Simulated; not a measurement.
All-electron atom: Sn V in [Kr] 4d10. Calculated with a radial shooting solver on a logarithmic mesh with Libxc functionals: scalar-relativistic Kohn-Sham, PBE, spin-polarised, spherical densities, finite nucleus; Fermi nuclear charge, rms radius 4.6519 fm.

Unscreened Slater integrals over Kohn-Sham orbitals (eV). They are taken over the spin-up orbitals. Empty in this configuration: 5s.

integral     value
F0(4d,4d)   23.004
F2(4d,4d)   11.602
F4(4d,4d)   7.6542
F0(4d,4p)   25.033
F2(4d,4p)   12.606
G1(4d,4p)   15.998
G3(4d,4p)   9.8544
F0(4d,4s)   25.781
G2(4d,4s)   12.030
F0(4d,5s)   14.480
G2(4d,5s)   2.1376
F0(4p,4p)   27.701
F2(4p,4p)   14.542
F0(4p,4s)   28.724
G1(4p,4s)   19.532
F0(4p,5s)   14.882
G1(4p,5s)   1.1183
F0(4s,4s)   29.886
F0(4s,5s)   15.018
G0(4s,5s)  0.75814
F0(5s,5s)   12.020

Cost: the calculation behind this took 0.18 s of wall time on one thread of Arm Neoverse V2. The host was shared with other jobs, which can slow a run.
